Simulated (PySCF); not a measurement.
## [Er(Cp)]2+ at several levels of theory

Computed with PySCF 2.14.0 (density fitting, no spin-orbit coupling) at the geometry relaxed with PBE0:

```xyz
11
[Er(Cp)]2+ (singlet in the valence; each metal's 4f electrons, 11 of them, lie in its core potential, out of spins and levels)
Er    0.0000    0.0000   -0.5569
C     1.2112    0.0000    1.6019
C     0.3743    1.1519    1.6019
C    -0.9799    0.7119    1.6019
C    -0.9799   -0.7119    1.6019
C     0.3743   -1.1519    1.6019
H     2.3060    0.0000    1.6440
H     0.7126    2.1932    1.6440
H    -1.8656    1.3555    1.6440
H    -1.8656   -1.3555    1.6440
H     0.7126   -2.1932    1.6440
```

```
level                                                 basis    state  HOMO (eV)  gap (eV)  charge on Er1 (e)  population of f-type functions on Er1 (polarisation alone where 4f lies in the core)  dipole about the centre of mass (D)  largest force component (eV/Å)
 PBE0     Er lcecp-1-SVP with ECP57, C def2-SVP, H def2-SVP  singlet     -17.25      4.93               1.48                                                                                  0.03                                 2.52                            0.00
 BLYP                                              the same  singlet     -16.06      2.83               1.31                                                                                  0.02                                 1.99                            0.76
 PBE0  Er lcecp-1-TZVP with ECP57, C def2-TZVP, H def2-TZVP  singlet     -17.08      4.86               1.70                                                                                  0.02                                 2.39                            0.35
```

In the lcecp rows the 4f levels are missing from HOMO and gap, and the state counts the valence alone.

Charges are Mulliken's, which hang on the basis. The relaxation used the grid (50, 194), these runs (75, 302) or, all-electron (x2c bases, spin-free X2C Hamiltonian), (99, 590).

**Question.** What does M06-L with Er lcecp-1-SVP with ECP57, C def2-SVP, H def2-SVP give here?

**Answer.** state singlet, HOMO (eV) -16.36, gap (eV) 3.62, charge on Er1 (e) 1.56, population of f-type functions on Er1 (polarisation alone where 4f lies in the core) 0.02, dipole about the centre of mass (D) 2.69, largest force component (eV/Å) 0.10. Time: 24 s on 2 threads of Intel(R) Xeon(R) Platinum 8259CL CPU @ 2.50GHz (Skylake/Cascade Lake) (shared host), from an already converged density.

In the first row's basis the gap widens with exact exchange: 2.8 to 3.6 eV for BLYP, M06-L (none); 4.9 eV for PBE0 (a fixed share).

An lcecp potential fixes the number of 4f electrons, so in runs with it no electron can move into or out of that shell.
